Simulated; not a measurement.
Species: At IV. Configuration: [Hg] 6p2.

All-electron calculation, Dirac Kohn-Sham, B86b exchange with PBE correlation, spin-unpolarised, spherical densities, point nucleus; open shells fill j = l - 1/2 first. Program: a radial shooting solver on a logarithmic mesh with Libxc functionals.

Energy parts (eV):
part                       energy
total                  -623882.67
kinetic                 736958.80
electron-nucleus      -1585433.25
Hartree                 235921.90
exchange-correlation    -11330.12

Orbitals (lengths in bohr, moments of r in powers of bohr; r(max) is where P^2 peaks):
| orbital | occ. | eigenvalue (eV) | <1/r> | r(max) |
|---|---|---|---|---|
| 1s1/2 | 2 | -95795.24 | 107.4 | 0.009288 |
| 2s1/2 | 2 | -17373.40 | 26.72 | 0.05452 |
| 2p1/2 | 2 | -16704.84 | 26.64 | 0.03964 |
| 2p3/2 | 4 | -14103.66 | 20.80 | 0.04771 |
| 3s1/2 | 2 | -4260.287 | 9.781 | 0.1535 |
| 3p1/2 | 2 | -3958.300 | 9.682 | 0.1428 |
| 3p3/2 | 4 | -3371.877 | 8.150 | 0.1590 |
| 3d3/2 | 4 | -2881.922 | 8.051 | 0.1231 |
| 3d5/2 | 6 | -2758.669 | 7.719 | 0.1275 |
| 4s1/2 | 2 | -1025.725 | 4.167 | 0.3439 |
| 4p1/2 | 2 | -893.3401 | 4.055 | 0.3409 |
| 4p3/2 | 4 | -746.9080 | 3.526 | 0.3733 |
| 4d3/2 | 4 | -532.8302 | 3.335 | 0.3632 |
| 4d5/2 | 6 | -505.5354 | 3.218 | 0.3728 |
| 4f5/2 | 6 | -226.6254 | 2.906 | 0.3255 |
| 4f7/2 | 8 | -220.1305 | 2.862 | 0.3298 |
| 5s1/2 | 2 | -214.9716 | 1.771 | 0.7369 |
| 5p1/2 | 2 | -167.7268 | 1.652 | 0.7675 |
| 5p3/2 | 4 | -137.8924 | 1.459 | 0.8419 |
| 5d3/2 | 4 | -70.7534 | 1.202 | 0.9493 |
| 5d5/2 | 6 | -66.8047 | 1.159 | 0.9770 |
| 6s1/2 | 2 | -46.4664 | 0.7007 | 1.682 |
| 6p1/2 | 2 | -34.7651 | 0.6079 | 1.887 |
| 6p3/2 | 0 | -30.6194 | 0.5442 | 2.089 |

The highest occupied level is 6p1/2 at -34.765 eV. The density falls to 0.001 e/bohr^3 at r = 3.66 bohr. Summed over all electrons, <r^2> = 45.48 bohr^2, which gives a Langevin (diamagnetic) susceptibility term of -36 x 10^-6 cm^3/mol.

Run on one thread of a shared host, so times are rough (Arm Neoverse V2): 0.18 s of CPU time, 0.18 s wall, 14 iterations on 2546 mesh points.
